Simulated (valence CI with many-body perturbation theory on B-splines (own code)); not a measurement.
# Energy levels of Fm67+

Method: valence CI with perturbative core correlation (CI+MBPT): five valence electrons over a frozen Dirac-Fock core [Ar] 3d10, a basis of 11 s, 11 p, 10 d, 8 f, 5 g, 2 h functions for each j, with the one-electron correlation potential Σ1 (screened to all orders), the two-electron term Σ2, the three-electron term Σ3, Breit, model QED; selected single and double excitations, second order for the rest, scaled by the run's own slope (own B-spline code, finite nucleus).

No measured spectrum was set against this ion. As an estimate, large intervals hold to a few tenths of a per cent, small ones and those within an open d or f shell to about a per cent. Among the levels kept, up to 2100 cm⁻¹ of a level comes from second order outside the variational space, and about a tenth of that is noise between levels of different J, which matters for small intervals.

Levels 1 to 45 of 166, with energies above the lowest level, (4s^2 4p1/2^2 4p3/2) J=3/2. "Leading %" is the weight of the configuration and term that name the level; weights of strongly mixed levels are sums over their largest components and can fall short, so below about 35 % the name and the second component can differ from the true leading terms, or belong to a minority configuration. In the jj column 3d3/2^4 stands for four electrons in 3d with j = 3/2. Lifetimes count E1, E2, E3, M1 and M2 decay at the calculated energies, and are blank where another channel may lead or the interval is too uncertain; long ones can be off by a factor of two.

```
No.  Configuration  Term    J  E (eV)  Leading %                      Leading jj     Second component  Lifetime
  1        4s2.4p3   2P°  3/2     0.0         49      4s^2 4p1/2^2 4p3/2 (100 %)     27 % 4s2.4p3 2D°          
  2     4s2.4p2.4d    2D  3/2   250.8         43      4s^2 4p1/2^2 4d3/2 (100 %)   32 % 4s2.4p2.4d 4F   17.6 ps
  3     4s2.4p2.4d    2D  5/2   359.2         36       4s^2 4p1/2^2 4d5/2 (99 %)   19 % 4s2.4p2.4d 4D    911 fs
  4        4s2.4p3   4S°  3/2   481.8         55      4s^2 4p1/2 4p3/2^2 (100 %)     44 % 4s2.4p3 2D°    971 ps
  5        4s2.4p3   2D°  5/2   489.7         99       4s^2 4p1/2 4p3/2^2 (99 %)                        2.83 ns
  6        4s2.4p3   2P°  1/2   500.4         99       4s^2 4p1/2 4p3/2^2 (99 %)                        1.53 ns
  7     4s2.4p2.4f   2F°  5/2   631.3         41       4s^2 4p1/2^2 4f5/2 (99 %)  30 % 4s2.4p2.4f 4G°   1.10 ps
  8         4s.4p4    4P  5/2   656.7         67       4s 4p1/2^2 4p3/2^2 (97 %)       30 % 4s.4p4 2D    633 fs
  9     4s2.4p2.4f   2F°  7/2   665.0         37       4s^2 4p1/2^2 4f7/2 (99 %)  17 % 4s2.4p2.4f 4F°   2.02 ps
 10         4s.4p4    2S  1/2   680.4         62       4s 4p1/2^2 4p3/2^2 (94 %)       24 % 4s.4p4 4P    259 fs
 11         4s.4p4    2P  3/2   682.2         46       4s 4p1/2^2 4p3/2^2 (89 %)       31 % 4s.4p4 2D    140 fs
 12     4s2.4p2.4d    4F  5/2   730.8         46   4s^2 4p1/2 4p3/2 4d3/2 (99 %)   44 % 4s2.4p2.4d 2F   24.5 ps
 13     4s2.4p2.4d    4F  3/2   732.2         40   4s^2 4p1/2 4p3/2 4d3/2 (98 %)   26 % 4s2.4p2.4d 4D   1.36 ps
 14     4s2.4p2.4d    4D  1/2   732.3         80   4s^2 4p1/2 4p3/2 4d3/2 (99 %)   13 % 4s2.4p2.4d 2P   25.0 ps
 15     4s2.4p2.4d    2G  7/2   739.3         56   4s^2 4p1/2 4p3/2 4d3/2 (99 %)   25 % 4s2.4p2.4d 2F    107 ps
 16     4s2.4p2.4d    2D  5/2   762.2         38   4s^2 4p1/2 4p3/2 4d3/2 (97 %)   24 % 4s2.4p2.4d 2F   69.3 fs
 17     4s2.4p2.4d    2D  3/2   765.9         35   4s^2 4p1/2 4p3/2 4d3/2 (91 %)   26 % 4s2.4p2.4d 2P   47.7 fs
 18     4s2.4p2.4d    2P  1/2   767.0         39   4s^2 4p1/2 4p3/2 4d3/2 (95 %)   33 % 4s2.4p2.4d 4P   60.3 fs
 19     4s2.4p2.4d    4D  7/2   827.2         48  4s^2 4p1/2 4p3/2 4d5/2 (100 %)   36 % 4s2.4p2.4d 4F    299 ps
 20     4s2.4p2.4d    2G  9/2   836.4         65  4s^2 4p1/2 4p3/2 4d5/2 (100 %)   35 % 4s2.4p2.4d 4F   6.29 ns
 21     4s2.4p2.4d    2P  3/2   838.2         47   4s^2 4p1/2 4p3/2 4d5/2 (99 %)   23 % 4s2.4p2.4d 4P   1.21 ps
 22     4s2.4p2.4d    2F  5/2   841.2         38   4s^2 4p1/2 4p3/2 4d5/2 (99 %)   26 % 4s2.4p2.4d 2D   1.27 ps
 23     4s2.4p2.4d    4P  5/2   855.3         40   4s^2 4p1/2 4p3/2 4d5/2 (97 %)   38 % 4s2.4p2.4d 2D    394 fs
 24     4s2.4p2.4d    2F  7/2   857.9         66   4s^2 4p1/2 4p3/2 4d5/2 (98 %)   17 % 4s2.4p2.4d 4F    496 fs
 25     4s2.4p2.4d    2D  3/2   861.9         60   4s^2 4p1/2 4p3/2 4d5/2 (99 %)   22 % 4s2.4p2.4d 2P    732 fs
 26     4s2.4p2.4d    2P  1/2   863.9         55   4s^2 4p1/2 4p3/2 4d5/2 (98 %)   38 % 4s2.4p2.4d 2S    591 fs
 27      4s.4p3.4d   4D°  5/2   904.4         29   4s 4p1/2^2 4p3/2 4d3/2 (98 %)   17 % 4s.4p3.4d 6D°   7.36 ps
 28      4s.4p3.4d   4D°  3/2   905.3         29   4s 4p1/2^2 4p3/2 4d3/2 (98 %)   20 % 4s.4p3.4d 6D°   2.58 ps
 29      4s.4p3.4d   4P°  1/2   905.8         48   4s 4p1/2^2 4p3/2 4d3/2 (98 %)   25 % 4s.4p3.4d 6D°   9.37 ps
 30      4s.4p3.4d   2F°  7/2   912.8         25   4s 4p1/2^2 4p3/2 4d3/2 (97 %)   22 % 4s.4p3.4d 4F°   7.16 ps
 31      4s.4p3.4d   2D°  3/2   927.0         33   4s 4p1/2^2 4p3/2 4d3/2 (92 %)   14 % 4s.4p3.4d 4D°    255 fs
 32      4s.4p3.4d   2F°  5/2   934.6         35   4s 4p1/2^2 4p3/2 4d3/2 (95 %)   21 % 4s.4p3.4d 4G°    127 fs
 33      4s.4p3.4d   4D°  1/2   935.6         45   4s 4p1/2^2 4p3/2 4d3/2 (95 %)   29 % 4s.4p3.4d 2P°    156 fs
 34        4s2.4p3   2P°  3/2   983.6         50             4s^2 4p3/2^3 (98 %)     28 % 4s2.4p3 2D°    159 ps
 35     4s2.4p.4d2   4G°  5/2   987.8         49       4s^2 4p1/2 4d3/2^2 (95 %)  35 % 4s2.4p.4d2 2F°    174 fs
 36      4s.4p3.4d   4F°  9/2   999.0         51   4s 4p1/2^2 4p3/2 4d5/2 (98 %)   25 % 4s.4p3.4d 6D°   15.4 ps
 37      4s.4p3.4d   4D°  5/2  1013.7         29   4s 4p1/2^2 4p3/2 4d5/2 (97 %)   20 % 4s.4p3.4d 4P°    535 fs
 38     4s2.4p.4d2   2P°  1/2  1016.1         46       4s^2 4p1/2 4d3/2^2 (95 %)  35 % 4s2.4p.4d2 4D°   72.7 fs
 39      4s.4p3.4d   4D°  7/2  1021.0         31   4s 4p1/2^2 4p3/2 4d5/2 (95 %)   22 % 4s.4p3.4d 2F°    653 fs
 40     4s2.4p.4d2   4F°  3/2  1021.2         14       4s^2 4p1/2 4d3/2^2 (51 %)  13 % 4s2.4p.4d2 2D°   78.0 fs
 41     4s2.4p.4d2   4F°  3/2  1025.1         17   4s 4p1/2^2 4p3/2 4d5/2 (48 %)  15 % 4s2.4p.4d2 2D°   68.0 fs
 42      4s.4p3.4d   4D°  7/2  1031.2         31   4s 4p1/2^2 4p3/2 4d5/2 (93 %)   27 % 4s.4p3.4d 2F°    176 fs
 43      4s.4p3.4d   2P°  1/2  1039.3         49   4s 4p1/2^2 4p3/2 4d5/2 (98 %)   30 % 4s.4p3.4d 4D°    693 fs
 44      4s.4p3.4d   2P°  3/2  1042.9         31   4s 4p1/2^2 4p3/2 4d5/2 (93 %)   13 % 4s.4p3.4d 2D°    175 fs
 45      4s.4p3.4d   2D°  5/2  1046.6         34   4s 4p1/2^2 4p3/2 4d5/2 (92 %)   22 % 4s.4p3.4d 2F°    167 fs
```

The ionisation energy to 4s2.4p2 3P_0 of the next ion comes out as 4840.7 eV (NIST: 4840 ± 40 eV (theoretical)). All 166 levels together are meant to be complete up to 1484.0 eV.

The run behind this needed 5 min of wall time on one thread of Arm Neoverse V2. The host was shared, so the time is rough.
